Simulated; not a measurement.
Reactions of C$_{2}$H$_{6}$O$_{2}$Si (`OC(O)=C[SiH3]`).

Program: an electronic-structure code. Geometries: PBE0-D4/def2-TZVP. ΔE: electronic, gas phase. CCSD(T)/CBS adds triple-zeta CCSD(T) − MP2 to the extrapolated MP2 energy (def2 sets, frozen cores). This one scheme is used for every species, atoms too. For atomizations the MP2-based limit and the directly extrapolated one differ by several kJ/mol either way, and by 10 to 25 for some Ge, Se and Sn compounds, so smaller differences from it don't rank the levels. Functionals use def2-TZVPP. B3LYP here is the variant with VWN-RPA as its local correlation; programs differ in this. Open shells (•) are unrestricted, without spin–orbit coupling. Spin–orbit coupling would lower the free atoms: a little for C, O, Si. Each species was taken in one conformer, which may not be the lowest.

```
                                                                    reaction  B3LYP-D4 (kJ/mol)  MP2/CBS(def2) (kJ/mol)  B2PLYP (kJ/mol)  CCSD/CBS(def2) (kJ/mol)
                                            `OC(O)=C[SiH3]` → `C=C[SiH](O)O`               -280                    -306             -289                     -302
                                `OC(O)=C[SiH3]` + CH₃OH → `COC=C(O)O` + SiH₄                 78                      95               81                       87
`OC(O)=C[SiH3]` + `C[CH2][AlH][AlH2]` → `C[CH2][AlH][AlH][SiH3]` + `C=C(O)O`                  2                      11                4                        2
                                           `OC(O)=C[SiH3]` → `CC(=O)O[SiH3]`               -179                    -180             -184                     -179
                                  `OC(O)=C[SiH3]` → 2 C• + 6 H• + 2 O• + Si•               4135                    4226             4093                     4073
                                             `OC(O)=C[SiH3]` → `O=COC[SiH3]`                -13                       0              -13                       -3
                                             `OC(O)=C[SiH3]` → `OC[SiH]1CO1`                 40                      26               35                       31
                 `OC(O)=C[SiH3]` + `C[SiH2]N` → `C[SiH2]N[SiH3]` + `C=C(O)O`                -42                     -42              -42                      -44
                                            `OC(O)=C[SiH3]` → `[SiH3]OC1CO1`                 13                       3                8                        4
                                      `OC(O)=C[SiH3]` → `C=C(O)O` + `[SiH2]`                246                     272              246                      245
```

Question: Give the CCSD(T)/CBS values in the same order. (Best estimate.)

Answer: The calculation gave: -298, 86, 2, -178, 4142, -5, 30, -43, 6, 250 kJ/mol.

Largest T1 diagnostic: 0.015, for `O=COC[SiH3]`.

Wall-clock times of runs on species here (3 to 15 atoms): PBE0-D4/def2-TZVPP single point (15 runs), 0.25 to 5.5 s each; B3LYP-D4/def2-TZVPP single point (15 runs), 0.3 to 8.5 s each; PBE0-D4/def2-TZVP relaxation (15 runs), 1.3 to 49 s each; PBE0-D4/def2-TZVP vibrational analysis (11 runs), 0.9 s to 4.2 min each; CCSD(T)/def2-TZVPP single point (15 runs), 0.35 s to 11 min each. They ran on 2 to 4 threads of various AMD EPYC, Arm Neoverse and Intel Xeon processors (where recorded). Some hosts were shared with other jobs. The program was a development build.
